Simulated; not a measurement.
The numbers below are computed, except where a source is named.
All-electron atom: Ac3+ in [Hg] 6p5 7p1 (not the ground configuration). Level of theory: scalar-relativistic Kohn-Sham, r2SCAN, spin-unpolarised, spherical densities, finite nucleus; meta-GGA in the generalised Kohn-Sham scheme; Fermi nuclear charge, rms radius 5.6697 fm (a radial shooting solver on a logarithmic mesh with Libxc functionals).

X-ray form factor f0, the Fourier transform of the density (f0(0) = 86):

sin(theta)/lambda (1/angstrom)  f0 (electrons)
0.05                                    84.842
0.1                                     81.953
0.15                                    78.291
0.2                                     74.347
0.25                                    70.335
0.3                                     66.449
0.4                                     59.510
0.5                                     53.639
0.6                                     48.533
0.8                                     40.174
1                                       33.852
1.25                                    27.739
1.5                                     22.936
2                                       16.776

The run behind this took 0.13 s (wall time) on one thread (processor not recorded).
